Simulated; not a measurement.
Reactions of `[SH][Ga]([Cl])[Cl]`.

Gas-phase electronic energies from the program, PBE0-D4/def2-TZVP geometries. CBS: MP2 limit from def2 TZ/QZ plus the TZ coupled-cluster correction, frozen cores. This one scheme is used for every species. DFT in def2-TZVPP. For Ga outer-core shells are correlated without core-valence functions, which leaves a few kJ/mol of doubt a bond. Scalar relativity is left out up to krypton. Each species was taken in one conformer, which may not be the lowest.

```tsv
reaction	CCSD(T)/CBS(def2) (kJ/mol)
`[SH][Ga]([Cl])[Cl]` + `C=CC1=C[SiH2]1` → `C=[CH][Ga]([Cl])[Cl]` + `SC1=C[SiH2]1`	?
`[SH][Ga]([Cl])[Cl]` + `[SiH3]Cl` → `[Cl][GaH][Cl]` + `S[SiH2]Cl`	26
`[SH][Ga]([Cl])[Cl]` + CH₃NH₂ → `C[NH][Ga]([SH])[Cl]` + HCl	?
`[SH][Ga]([Cl])[Cl]` + H₂O → `[OH][Ga]([SH])[Cl]` + HCl	57
`[SH][Ga]([Cl])[Cl]` + `CN[SiH](N)F` → `C[NH][Ga]([SH])[Cl]` + `N[SiH](F)Cl`	?
`[SH][Ga]([Cl])[Cl]` + silanol → `[SiH3][O][Ga]([Cl])[Cl]` + H₂S	23
`[SH][Ga]([Cl])[Cl]` + ethane → `C[CH2][Ga]([Cl])[Cl]` + H₂S	88
`[SH][Ga]([Cl])[Cl]` + NH₃ → `[NH2][Ga]([SH])[Cl]` + HCl	69
`[SH][Ga]([Cl])[Cl]` + H₂O → `[OH][Ga]([Cl])[Cl]` + H₂S	39
```

(1) Fill in the missing values. (Estimate.)

Largest T1 diagnostic: 0.014, for `SC1=C[SiH2]1`.

Answers

(1) The calculation gave: `[SH][Ga]([Cl])[Cl]` + `C=CC1=C[SiH2]1` → `C=[CH][Ga]([Cl])[Cl]` + `SC1=C[SiH2]1`: +97.8 kJ/mol; `[SH][Ga]([Cl])[Cl]` + CH₃NH₂ → `C[NH][Ga]([SH])[Cl]` + HCl: +67.0 kJ/mol; `[SH][Ga]([Cl])[Cl]` + `CN[SiH](N)F` → `C[NH][Ga]([SH])[Cl]` + `N[SiH](F)Cl`: +36.1 kJ/mol.

Wall times of runs on species here (2 to 12 atoms): PBE0-D4/def2-TZVPP single point (22 runs), 0.2 to 14 s each; PBE0-D4/def2-TZVP vibrational analysis (21 runs), 0.8 s to 6.8 min each. They ran on 2 to 4 threads of various AMD EPYC, Arm Neoverse and Intel Xeon processors (where recorded). Some hosts were shared, so the times are rough. The program was a development build.
